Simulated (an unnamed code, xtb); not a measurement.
**C4H5NOSe: which of two isomers lies lower**

Structure I: `C[Se]c1cocn1`, a singlet. Structure II: `Cc1n[se]cc1O`, a singlet. Both are isolated molecules in the gas phase, relaxed with r2SCAN-D4/def2-SVP; the shapes shown needn't be the lowest conformers.

I (Å):

```xyz
12

C    -2.8742    0.6614    0.2654
C    -0.2402   -0.4373    0.0075
C     0.9451   -1.1258   -0.0045
C     1.1609    0.7250   -1.0790
N    -0.0763    0.7466   -0.6882
O     1.8463   -0.3714   -0.7071
Se   -1.8854   -0.9265    0.8083
H    -3.8900    0.5329    0.6632
H    -2.8975    0.7330   -0.8288
H    -2.4071    1.5582    0.6902
H     1.2975   -2.0723    0.3945
H     1.6996    1.4726   -1.6602
```

II (Å):

```xyz
12

C    -2.2383    1.0311    0.3986
C    -1.1565    0.0992   -0.0613
C     1.0421   -0.4363   -0.7144
C     0.1935    0.5603   -0.2989
N    -1.4236   -1.1726   -0.2588
O     0.5859    1.8472   -0.1292
Se    0.0898   -2.0243   -0.8078
H    -3.1789    0.4772    0.5114
H    -2.4045    1.8463   -0.3280
H    -1.9896    1.4882    1.3730
H     2.1002   -0.3291   -0.9531
H    -0.1741    2.3670    0.1643
```

Quicker runs give these differences E(II) − E(I): GFN2-xTB 0.0 kcal/mol; HF/STO-3G +15.2 kcal/mol (at GFN2-xTB geometries); r2SCAN-D4/def2-SVP//GFN2-xTB −2.9 kcal/mol.

Q: Estimate E(II) − E(I) at the level CCSD(T)/def2-SVP + ΔMP2/def2-TZVPP.

A: Calculated at CCSD(T)/def2-SVP + ΔMP2/def2-TZVPP: E(II) − E(I) = −5.8 kcal/mol, so structure II lies lower.

How the difference moves with the method:

```json
{"level": "GFN2-xTB", "geometry": "GFN2-xTB", "E(II) − E(I) (kcal/mol)": "0.0", "departure from the last row (kcal/mol)": "+5.8", "job, with rough time for the two": "optimisation"}
{"level": "HF/STO-3G", "geometry": "GFN2-xTB", "E(II) − E(I) (kcal/mol)": "+15.2", "departure from the last row (kcal/mol)": "+21.0", "job, with rough time for the two": "single point, 0.52 s"}
{"level": "r2SCAN-D4/def2-SVP//GFN2-xTB", "geometry": "GFN2-xTB", "E(II) − E(I) (kcal/mol)": "−2.9", "departure from the last row (kcal/mol)": "+2.9", "job, with rough time for the two": "single point, 4.4 s"}
{"level": "r2SCAN-D4/def2-SVP", "geometry": "r2SCAN-D4/def2-SVP", "E(II) − E(I) (kcal/mol)": "−3.1", "departure from the last row (kcal/mol)": "+2.7", "job, with rough time for the two": "optimisation, 34 s"}
{"level": "HF/def2-SVP", "geometry": "r2SCAN-D4/def2-SVP", "E(II) − E(I) (kcal/mol)": "+4.0", "departure from the last row (kcal/mol)": "+9.8", "job, with rough time for the two": "part of the CCSD(T) run"}
{"level": "MP2/def2-SVP", "geometry": "r2SCAN-D4/def2-SVP", "E(II) − E(I) (kcal/mol)": "−3.0", "departure from the last row (kcal/mol)": "+2.8", "job, with rough time for the two": "part of the CCSD(T) run"}
{"level": "CCSD(T)/def2-SVP", "geometry": "r2SCAN-D4/def2-SVP", "E(II) − E(I) (kcal/mol)": "−1.2", "departure from the last row (kcal/mol)": "+4.6", "job, with rough time for the two": "single point"}
{"level": "CCSD(T)/def2-SVP + ΔMP2/def2-TZVPP", "geometry": "r2SCAN-D4/def2-SVP", "E(II) − E(I) (kcal/mol)": "−5.8", "departure from the last row (kcal/mol)": "", "job, with rough time for the two": "single point, 98 s"}
```

As drawn, II has 1 C–C, 1 N∷Se, 1 C∷Se, 1 C∷C, 1 C–O, 1 O–H in place of 2 C–Se, 2 C∷O, 1 C∷N, 1 C–H (∷ is an aromatic bond).

HF/STO-3G, HF/def2-SVP put the two in the other order. GFN2-xTB finds them nearly level. The largest departure from CCSD(T)/def2-SVP + ΔMP2/def2-TZVPP is that of HF/STO-3G, 21.0 kcal/mol. The last row adds to CCSD(T) the change of the MP2 difference between the two basis sets, here −4.6 kcal/mol, a large step that makes the value less sure.

With thermal terms from frequencies at re-optimised GFN2-xTB minima (ideal gas, soft modes damped towards free rotors, one conformer each, 298.15 K, 1 atm): the zero-point term adds +0.1 kcal/mol; ΔH is −5.9 and ΔG −5.0 kcal/mol.

The correlated steps freeze 15 core orbitals; the filled d shell of Se is correlated, in a basis made for valence electrons. Programs: unnamed code, xtb 6.7.1; the last row on 4 threads of Arm Neoverse V1 on a shared host.
